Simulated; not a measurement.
Abstraction of Br: AlHBr2 + C2H5Mg → AlHBr + C2H5BrMg

Species: AlHBr2 `[Br][AlH][Br]`, singlet; C2H5Mg `C[CH2][Mg]`, doublet; AlHBr `[AlH][Br]`, doublet; C2H5BrMg `C[CH2][Mg][Br]`, singlet. A radical takes Br: the energy is the difference in strength between the Al–Br bond broken and the Mg–Br bond made.

Shapes, held fixed at every level: PBE0-D4/def2-TZVP. Programs: an electronic-structure code. The zero-point and thermal change to 298 K, harmonic and unscaled (PBE0-D4/def2-TZVP), is -1.0 kJ/mol.

(1) Estimate ΔH(298 K) of this reaction.

Answers

(1) The highest level, CCSD(T)/def2-TZVPP, gives ΔH(298 K) = +11.3 kJ/mol; the levels span +1.0 to +13.0. The column of differences is taken from that level and isn't an error. No measured value is set beside it here. Open shells run unrestricted unless RO is named. Relativity is left out for Br unless named. Correlated rows may include outer-core shells of Br, Mg, which these sets cover unevenly.

| level | kind | ΔH(298 K) (kJ/mol) | less CCSD(T)/def2-TZVPP |
| --- | --- | --- | --- |
| HF/def2-SVP | Hartree–Fock | +1.8 | -9.5 |
| r2SCAN-D4/def2-TZVPP | meta-GGA | +6.1 | -5.2 |
| PBE0-D4/def2-TZVPP | global hybrid | +11.8 | +0.5 |
| wB97X-V/def2-TZVPP | range-separated hybrid | +5.7 | -5.6 |
| MP2/def2-TZVPP | perturbation theory | +13.0 | +1.7 |
| CCSD(T)/def2-SVP | coupled cluster or CI | +2.6 | -8.7 |
| CCSD/def2-SVP | coupled cluster or CI | +1.0 | -10.3 |
| CCSD(T)/def2-TZVPP | coupled cluster or CI | +11.3 | 0.0 |

Timing: 24 timed runs behind this (inputs of 3 to 9 atoms) needed 1.9 s to 1.7 min of wall time each (median 5.5 s), on 2 to 4 threads of Intel Xeon Platinum 8175M (where recorded). Among them: PBE0-D4/def2-TZVPP single point (4 runs), 2 to 2.3 s each; PBE0-D4/def2-TZVP vibrational analysis (4 runs), 25 s to 1.7 min each. The times give a sense of scale, and aren't a controlled comparison. Some hosts were shared with other jobs. The program was a development build.
